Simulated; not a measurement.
Values are calculated unless marked as measured or tabulated.
Q: Coherent X-ray form factor from a spherical all-electron density. Code: a radial shooting solver on a logarithmic mesh with Libxc functionals. Model: scalar-relativistic Kohn-Sham, PBE, spin-polarised, spherical densities, finite nucleus; Fermi nuclear charge, rms radius of each element as measured or else 0.836 A^(1/3) + 0.57 fm.

| sin(theta)/lambda (1/angstrom) | f0 (electrons) |
|---|---|
| 0.05 | 91.162 |
| 0.1 | 88.787 |
| 0.15 | 85.239 |
| 0.2 | 80.992 |
| 0.25 | 76.495 |
| 0.3 | 72.086 |
| 0.4 | 64.211 |
| 0.5 | 57.764 |
| 0.6 | 52.418 |
| 0.8 | 43.869 |
| 1 | 37.342 |
| 1.25 | 31.081 |
| 1.5 | 26.082 |
| 2 | 18.856 |

The species is in the configuration that NIST lists as its ground one. Which atom or ion scatters so?

A: The curium ion Cm4+, [Rn] 5f6. Extrapolating in s^2 from the first two rows gives f0(0) = 92.0, near the electron count 92; among species with that count, the fall with angle is slower the higher Z, and the table is that of Z = 96; from so few rows the species is fixed only to a neighbour or two.

Run time: the calculation behind this took 0.38 s (wall time) on one thread (processor not recorded).
